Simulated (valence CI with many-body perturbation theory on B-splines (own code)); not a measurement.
**Mc32+: M1 decay**

Level of theory: configuration interaction combined with many-body perturbation theory (CI+MBPT): five valence electrons over a frozen Dirac-Fock core [Xe] 4f14 5d10, radial functions for each j: 7 s, 7 p, 7 d, 7 f, 4 g, 2 h, with the one-electron correlation potential Σ1 (screened to all orders), the two-electron term Σ2, the three-electron term Σ3, Breit, model QED; selected single and double excitations, second order for the rest (own B-spline code, finite nucleus).

The last digits are not significant, and no measured levels were compared; by estimate large intervals hold to a few tenths of a per cent, small ones and those within an open d or f shell to about a per cent. Core correlation moves these levels by up to 19000 cm⁻¹, and in measured spectra 5 to 20 % of such shifts remained as error; rates that hang on mixing are uncertain with them. Among the levels kept, up to 370 cm⁻¹ of a level comes from second order outside the variational space, and about a tenth of that is noise between levels of different J, which matters for small intervals. The start configuration was taken from a lighter ion of the sequence.

Lines 1 to 50 of 120 in falling wavelength, among levels below 180680 cm⁻¹, chosen from the decays that carry over 1 % of a level's rate. Wavelengths and rates use the calculated energies. Weak lines are less certain than strong ones. Lines between different terms over intervals too small for the method are left out, as are lines whose strength nearly cancels. Where a level lies close to another of its J and parity, the split of strength between their lines is uncertain. The highest levels of a list are the least certain.

Levels are named by their leading jj configuration (3d3/2^4 stands for four electrons in 3d with j = 3/2), which in mixed levels can hold well under half, so a name can repeat and another be missing. Letters in brackets count levels of one name in rising energy.

| λ vac (Å) | Upper | Lower | Type | A (s⁻¹) | Branch % |
| --- | --- | --- | --- | --- | --- |
| 67210 | (5f5/2^3 5f7/2^2) J=21/2 | (5f5/2^3 5f7/2^2) J=19/2 | M1 | 2.85e-02 | 100.0 |
| 29970 | (5f5/2^4 5f7/2) J=13/2 | (5f5/2^4 5f7/2) J=11/2 [a] | M1 | 5.45e-01 | 6.3 |
| 17070 | (5f5/2^3 5f7/2^2) J=17/2 [b] | (5f5/2^3 5f7/2^2) J=15/2 [b] | M1 | 1.75e+00 | 15.1 |
| 16380 | (5f5/2^4 5f7/2) J=11/2 [a] | (5f5/2^4 5f7/2) J=9/2 [a] | M1 | 4.42e+00 | 93.9 |
| 13430 | (5f5/2^4 5f7/2) J=1/2 | (5f5/2^4 5f7/2) J=3/2 [a] | M1 | 2.14e+01 | 86.6 |
| 11110 | (5f5/2^4 5f7/2) J=3/2 [b] | (5f5/2^4 5f7/2) J=5/2 [b] | M1 | 7.89e+00 | 2.1 |
| 10510 | (5f5/2^4 5f7/2) J=13/2 | (5f5/2^4 5f7/2) J=15/2 | M1 | 8.17e+00 | 93.7 |
| 9567 | (5f5/2^4 5f7/2) J=9/2 [b] | (5f5/2^4 5f7/2) J=7/2 [b] | M1 | 2.20e+01 | 3.8 |
| 8347 | (5f5/2^4 5f7/2) J=11/2 [b] | (5f5/2^4 5f7/2) J=9/2 [b] | M1 | 1.96e+01 | 10.2 |
| 7100 | (5f5/2^3 5f7/2^2) J=19/2 | (5f5/2^3 5f7/2^2) J=17/2 [a] | M1 | 4.13e+01 | 98.3 |
| 6948 | (5f5/2^4 6s) J=9/2 | (5f5/2^4 6s) J=7/2 | M1 | 9.61e+01 | 85.3 |
| 5948 | (5f5/2^4 5f7/2) J=5/2 [b] | (5f5/2^4 5f7/2) J=7/2 [b] | M1 | 5.12e+01 | 2.5 |
| 5852 | (5f5/2^4 5f7/2) J=9/2 [b] | (5f5/2^4 5f7/2) J=11/2 [a] | M1 | 1.83e+01 | 3.2 |
| 5826 | (5f5/2^3 5f7/2^2) J=17/2 [b] | (5f5/2^3 5f7/2^2) J=17/2 [a] | M1 | 1.40e+00 | 12.1 |
| 5467 | (5f5/2^3 5f7/2 6s) J=13/2 | (5f5/2^3 5f7/2 6s) J=11/2 [a] | M1 | 2.16e+02 | 1.9 |
| 5149 | (5f5/2^3 5f7/2^2) J=7/2 [b] | (5f5/2^3 5f7/2^2) J=5/2 [a] | M1 | 1.35e+02 | 1.4 |
| 4381 | (5f5/2^4 5f7/2) J=9/2 [a] | (5f5/2^4 5f7/2) J=7/2 [a] | M1 | 3.30e+02 | 99.3 |
| 4312 | (5f5/2^4 5f7/2) J=9/2 [b] | (5f5/2^4 5f7/2) J=9/2 [a] | M1 | 2.60e+01 | 4.5 |
| 3975 | (5f5/2^3 5f7/2^2) J=17/2 [b] | (5f5/2^3 5f7/2^2) J=15/2 [a] | M1 | 1.98e+00 | 17.0 |
| 3886 | (5f5/2^4 5f7/2) J=11/2 [b] | (5f5/2^4 5f7/2) J=13/2 | M1 | 6.35e+01 | 32.9 |
| 3536 | (5f5/2^3 5f7/2^2) J=9/2 [c] | (5f5/2^3 5f7/2^2) J=9/2 [a] | M1 | 1.46e+02 | 1.4 |
| 3440 | (5f5/2^4 5f7/2) J=11/2 [b] | (5f5/2^4 5f7/2) J=11/2 [a] | M1 | 2.46e+01 | 12.7 |
| 3312 | (5f5/2^4 5f7/2) J=7/2 [b] | (5f5/2^4 5f7/2) J=5/2 [a] | M1 | 5.69e+02 | 45.9 |
| 2861 | (5f5/2^3 5f7/2^2) J=13/2 [a] | (5f5/2^4 5f7/2) J=11/2 [b] | M1 | 1.04e+02 | 1.2 |
| 2843 | (5f5/2^4 5f7/2) J=11/2 [b] | (5f5/2^4 5f7/2) J=9/2 [a] | M1 | 4.86e+01 | 25.2 |
| 2812 | (5f5/2^4 5f7/2) J=7/2 [b] | (5f5/2^4 5f7/2) J=7/2 [a] | M1 | 3.05e+02 | 24.6 |
| 2308 | (5f5/2^3 5f7/2^2) J=11/2 [a] | (5f5/2^4 5f7/2) J=9/2 [b] | M1 | 2.13e+02 | 2.0 |
| 2295 | (5f5/2^4 5f7/2) J=5/2 [b] | (5f5/2^4 5f7/2) J=3/2 [a] | M1 | 4.11e+02 | 20.0 |
| 2216 | (5f5/2^4 5f7/2) J=3/2 [b] | (5f5/2^4 5f7/2) J=1/2 | M1 | 4.11e+01 | 10.9 |
| 2179 | (5f5/2^3 5f7/2^2) J=9/2 [b] | (5f5/2^4 5f7/2) J=11/2 [b] | M1 | 3.36e+02 | 2.1 |
| 2173 | (5f5/2^4 5f7/2) J=9/2 [b] | (5f5/2^4 5f7/2) J=7/2 [a] | M1 | 2.65e+02 | 46.2 |
| 2155 | (5f5/2^4 5f7/2) J=7/2 [c] | (5f5/2^4 5f7/2) J=5/2 [b] | M1 | 3.26e+02 | 6.3 |
| 2134 | (5f5/2^3 5f7/2^2) J=3/2 [b] | (5f5/2^4 5f7/2) J=3/2 [b] | M1 | 8.48e+02 | 11.6 |
| 2127 | (5f5/2^4 5f7/2) J=5/2 [b] | (5f5/2^4 5f7/2) J=5/2 [a] | M1 | 2.54e+02 | 12.3 |
| 2066 | (5f5/2^3 5f7/2^2) J=5/2 [b] | (5f5/2^4 5f7/2) J=5/2 [b] | M1 | 6.08e+02 | 2.8 |
| 2011 | (5f5/2^4 6s) J=1/2 | (5f5/2^4 6s) J=3/2 | M1 | 2.07e+01 | 2.9 |
| 1909 | (5f5/2^4 5f7/2) J=5/2 [b] | (5f5/2^4 5f7/2) J=7/2 [a] | M1 | 2.16e+02 | 10.5 |
| 1902 | (5f5/2^4 5f7/2) J=3/2 [b] | (5f5/2^4 5f7/2) J=3/2 [a] | M1 | 5.94e+01 | 15.7 |
| 1896 | (5f5/2^4 5f7/2) J=7/2 [c] | (5f5/2^4 5f7/2) J=9/2 [b] | M1 | 3.25e+02 | 6.3 |
| 1842 | (5f5/2^3 5f7/2^2) J=11/2 [b] | (5f5/2^4 5f7/2) J=11/2 [b] | M1 | 2.03e+02 | 3.7 |
| 1830 | (5f5/2^3 5f7/2^2) J=7/2 [a] | (5f5/2^4 5f7/2) J=7/2 [b] | M1 | 1.70e+03 | 9.6 |
| 1805 | (5f5/2^3 5f7/2 6s) J=1/2 | (5f5/2^4 6s) J=3/2 | M1 | 4.28e+03 | 46.1 |
| 1790 | (5f5/2^3 5f7/2^2) J=3/2 [b] | (5f5/2^4 5f7/2) J=5/2 [b] | M1 | 1.39e+03 | 19.0 |
| 1785 | (5f5/2^4 5f7/2) J=3/2 [b] | (5f5/2^4 5f7/2) J=5/2 [a] | M1 | 4.72e+01 | 12.5 |
| 1750 | (5f5/2^3 5f7/2^2) J=15/2 [a] | (5f5/2^4 5f7/2) J=13/2 | M1 | 1.13e+03 | 11.7 |
| 1739 | (5f5/2^3 5f7/2^2) J=9/2 [a] | (5f5/2^4 5f7/2) J=9/2 [a] | M1 | 1.78e+03 | 8.0 |
| 1728 | (5f5/2^3 5f7/2^2) J=9/2 [b] | (5f5/2^4 5f7/2) J=9/2 [b] | M1 | 3.36e+03 | 21.2 |
| 1706 | (5f5/2^3 5f7/2 6s) J=11/2 [a] | (5f5/2^4 6s) J=9/2 | M1 | 8.82e+03 | 78.6 |
| 1685 | (5f5/2^3 5f7/2 6s) J=9/2 [a] | (5f5/2^4 6s) J=9/2 | M1 | 6.26e+02 | 3.1 |
| 1683 | (5f5/2^3 5f7/2 6s) J=5/2 [a] | (5f5/2^4 6s) J=5/2 | M1 | 7.47e+02 | 1.6 |

Timing: a run of the calculation behind this needed 28 min on one thread of Arm Neoverse V1. The host was shared, so the time is rough.
